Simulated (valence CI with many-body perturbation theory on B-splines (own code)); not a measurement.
## Lr⁹⁸⁺ in brief

Calculated by relativistic CI+MBPT: three valence electrons over a frozen Dirac-Fock core [He], a basis of 11 s, 11 p, 10 d, 8 f, 5 g, 2 h functions for each j, with the one-electron correlation potential Σ1, the two-electron term Σ2, the three-electron term Σ3, Breit, model QED; selected CI, second order for the rest, scaled by the run's own slope (own B-spline code, finite nucleus).

The last digits are not significant, and no measured levels were compared; by estimate large intervals hold to a few tenths of a per cent, small ones and those within an open d or f shell to about a per cent.

Levels are named by their leading jj configuration (3d3/2^4 stands for four electrons in 3d with j = 3/2), which in mixed levels can hold well under half, so a name can repeat and another be missing.

Rates and lifetimes use the calculated energies. Strong lines usually hold to 10 to 20 %, long lifetimes can be off by a factor of two.

**Question.** What is the ground level?

**Answer.** (2s^2 2p1/2) J=1/2, composition 100 % 2s2 2p 2P°, g = 0.553.

**Question.** What is the ionisation energy?

**Answer.** 42271 eV; NIST lists 42300 ± 500 eV (theoretical).

**Question.** Where does the other parity begin?

**Answer.** At (2s 2p1/2^2) J=1/2, 3965.2 × 10³ cm⁻¹.

**Question.** Among levels below 307090 × 10³ cm⁻¹, which E1 lines absorb most strongly from the ground level?

**Answer.** to (2s^2 3d3/2) J=3/2 at 0.04641 nm, f = 0.437; to (2s 2p1/2 2p3/2) J=3/2 at 0.1599 nm, f = 0.333; to (2s 2p1/2 3p1/2) J=3/2 at 0.04996 nm, f = 0.184.

**Question.** How well does LS coupling describe the low levels?

**Answer.** Among the lowest 20 levels the leading LS term, summed over configurations, holds 76 % on average. For single configurations the figures are 75 % in LS and 100 % in jj coupling. Terms mix most in the J = 1/2 level at 3965.2 × 10³ cm⁻¹, where the leading one holds 46 %.

Run time: the run behind this took 91 s (wall time) on one thread of Arm Neoverse V1. The host was shared with other jobs.
